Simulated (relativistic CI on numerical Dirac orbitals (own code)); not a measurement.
Sensitivity of the levels of Hs54+ to α and to the nuclear radius

Method of calculation: Dirac-Coulomb-Breit CI, orbitals from a KLI potential per configuration, derivatives by finite differences, unscaled Slater integrals, QED left out (own radial code, finite nucleus).

Configurations in the expansion (outside the closed core [Ar] 3d10 4p6 4d10): 4s2.4f8, 4s.4f9, 4f10. Levels of other configurations are missing.

With x = (α/α₀)² − 1 an excitation energy changes as ω = ω₀ + qx; K = 2q/ω₀ is the relative enhancement. Terms are leading LS components, so labels can repeat. The field-shift factor is F = δν/δ⟨r²⟩ for the transition from the lowest level.

Lowest level 4s2.4f8 5G_6.

| Level | ω₀ (cm⁻¹) | q (cm⁻¹) | F (GHz/fm²) |
| --- | --- | --- | --- |
| 4s2.4f8 3F_4 | 16061 | -1167 | 0.365 |
| 4s2.4f8 3P_2 | 72673 | 11640 | 6.48 |
| 4s2.4f8 3P_0 | 153982 | 52910 | 20.5 |
| 4s2.4f8 7F_5 | 218956 | 254500 | 73 |
| 4s2.4f8 7F_6 | 223159 | 239400 | 69.8 |
| 4s2.4f8 7F_3 | 236879 | 255300 | 73.9 |
| 4s2.4f8 5D_4 | 260144 | 239500 | 71.7 |
| 4s2.4f8 3M_10 | 262679 | 225100 | 70.2 |
| 4s2.4f8 5D_1 | 271426 | 266700 | 78.4 |
| 4s2.4f8 3I_7 | 271929 | 233200 | 71.6 |
| 4s2.4f8 3K_8 | 291087 | 233100 | 73 |
| 4s2.4f8 3G_5 | 297321 | 240100 | 74.4 |
| 4s2.4f8 3L_9 | 300191 | 230200 | 73.2 |
| 4s2.4f8 3H_6 | 311659 | 235100 | 74.3 |
| 4s2.4f8 3H_5 | 313076 | 237000 | 74.5 |
| 4s2.4f8 3F_3 | 313727 | 246700 | 76.7 |
| 4s2.4f8 3I_7 | 326944 | 233200 | 75 |
| 4s2.4f8 3F_2 | 329539 | 248300 | 77.9 |
| 4s2.4f8 3P_2 | 353670 | 248300 | 79.3 |
| 4s2.4f8 5D_3 | 361170 | 251500 | 80.5 |
| 4s2.4f8 3F_4 | 362433 | 255200 | 81.7 |
| 4s2.4f8 3H_6 | 364897 | 244400 | 79.7 |
| 4s2.4f8 3H_4 | 369167 | 250700 | 81 |

At this charge energies of transitions that change n are usually good to better than 1 %, and those within a shell (Δn = 0) to a few per cent.

Q: Which transition from the lowest level has the largest |K|?

A: 4s2.4f8 7F_5 at 218956 cm⁻¹, K = 2.32.
